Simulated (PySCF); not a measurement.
Work out the structure from these simulated measurements.

Formula: C8H24Se2Si4.

- Dipole: 0.01 D [PBE0/pcSseg-1]
- 1H NMR: chemical shifts (computed TMS as zero) by class: 0.44 (24 H) ppm [GIAO PBE0/pcSseg-1]
- Rotational structure: rotational constants A, B, C: 0.305, 0.300, 0.198 GHz [PBE0-D3(BJ)/def2-SVP]
- 13C NMR: chemical shifts (computed TMS as zero) by class: 2.8 (8 C) ppm [GIAO PBE0/pcSseg-1]
- NMR, other nuclei: isotropic shieldings of nuclei other than C and H, by class: 349 (4 Si), 2214 (2 Se) ppm [GIAO PBE0/pcSseg-1]

The electronic properties come from PySCF, for the isolated species, density fitting. Levels stand in brackets. NMR shifts are as computed; neighbouring signals can stand in another order in a measured spectrum. Geometry: PBE0-D3(BJ)/def2-SVP, one conformer, isolated molecule. The calculation is non-relativistic and has no spin–orbit coupling, an omission that weighs most on selenium. NMR values are class means; diastereotopic atoms form classes of their own.

**Question.** What is the compound? Reason from the data.

**Answer.** Numbering: `[CH3:1][Si:2]1([CH3:3])[Se:4][Si:5]([CH3:6])([CH3:7])[Si:8]([CH3:9])([CH3:10])[Se:11][Si:12]1([CH3:13])[CH3:14]`. 8 carbons fall into 1 class: Si-methyl carbon [C1/C3/C6/C7/C9/C10/C13/C14] (2.8 ppm, 8 C). All hydrogens form one class (0.44 ppm): methyl hydrogen. The other shieldings belong to: 349 ppm, four-coordinate silicon [Si2/Si5/Si8/Si12]; 2214 ppm, selenium bonded to 2 Si [Se4/Se11]. By its constants the optimised geometry is a nearly oblate symmetric top. Structure: `C[Si]1(C)[Se][Si](C)(C)[Si](C)(C)[Se][Si]1(C)C`. The assignments are read from this structure; whether some other isomer fits the data as well wasn't checked.

Wall-clock times with 38 atoms in the input: PBE0/pcSseg-1 NMR shielding, 4.7 min; PBE0-D3(BJ)/def2-SVP geometry optimisation, 22 min. They ran on 2 threads of Intel Xeon Platinum 8259CL. This isn't a like-for-like benchmark. The hosts were shared with other jobs, which can slow a run.
